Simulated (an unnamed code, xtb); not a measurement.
PBE against PBE0 for Al2(mu-H)2Br4, multiplicity 1. Each level is taken at its own relaxed geometries (xtb for GFN2-xTB; the unnamed code for the rest; where no basis is named, def2-SVP; DFT functionals carry a dispersion term only where D3 is named).

The structure compared is the lowest at PBE0 among those that both levels reach and that pass the checks made (modes over 15 cm⁻¹, clear bonding, no singlet with degenerate open orbitals and, where defined, T1 under 0.022 for singlets or 0.03 for open shells and <S²> within 0.1 of the pure value). Its geometry at PBE0:

```xyz
8

Al    -0.0815     0.9585    -0.8557
Al     0.0815    -0.9585     0.8557
H     -1.1048     0.1883     0.3161
Br     0.4671     3.0135    -0.1607
Br    -0.7608     0.4420    -2.9242
H      1.1048    -0.1883    -0.3161
Br     0.7618    -0.4422     2.9239
Br    -0.4681    -3.0133     0.1610
```
Charge 0, spin multiplicity 1.

```json
[
 {"quantity": "mean Al–Al bond (Å)", "GFN2-xTB": "2.678", "PBE": "2.594", "PBE0": "2.575", "PBE − PBE0": "+0.020"},
 {"quantity": "mean Al–H bond (Å)", "GFN2-xTB": "1.790", "PBE": "1.751", "PBE0": "1.736", "PBE − PBE0": "+0.015"},
 {"quantity": "mean Br–Al bond (Å)", "GFN2-xTB": "2.224", "PBE": "2.254", "PBE0": "2.238", "PBE − PBE0": "+0.016"},
 {"quantity": "highest mode (cm⁻¹)", "GFN2-xTB": "1192", "PBE": "1518", "PBE0": "1574", "PBE − PBE0": "-56"},
 {"quantity": "harmonic zero-point energy (kcal/mol)", "GFN2-xTB": "11.38", "PBE": "13.53", "PBE0": "14.10", "PBE − PBE0": "-0.56"}
]
```

The ab initio and DFT runs are restricted. PBE started from a stationary point reached with GFN2-xTB; PBE0 started from a stationary point reached with GFN2-xTB. Only some starts were tried; other isomers or loose complexes may lie lower. Modes are matched by rank, not by symmetry. 

PBE0 is itself an approximate functional, so these are differences between two approximations. Differences are taken before rounding.
Bonds are judged by distance (1.2 times the sum of covalent radii, 1.32 for bridging hydrogen, 1.5 where pieces are held stiffly; atoms across a flat four-ring of two O, N, S or halogen bridges, and doubly bridged s-block atoms, are not joined).
